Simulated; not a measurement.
Ga(H)2(OH)(AsH3) (AsGaH6O), SMILES [AsH3].[OH][GaH2] (of its parts, which are bonded in the computed structure), neutral, multiplicity 1.

Geometry optimised at PBE0-D3(BJ)/def2-SVP. The structure was generated by enumeration; whether it is a known compound was not checked.

Two levels are set side by side: PBE/def2-SVPD and PBE0/def2-SVPD. Energy differences of separate SCF runs at the same geometry; the states with an electron removed or added have multiplicity 2 and 2. Differences are taken from unrounded values.

```tsv
quantity	PBE0
vertical ionisation energy (eV)	9.75
vertical singlet–triplet gap (eV)	5.79
```

Task: What does PBE give, and how far is it from PBE0? (The exact figures need the calculation; the answer reports its results.)

Result: 
| quantity | PBE | PBE minus PBE0 |
|---|---|---|
| vertical ionisation energy (eV) | 9.41 | -0.35 |
| vertical singlet–triplet gap (eV) | 5.40 | -0.39 |
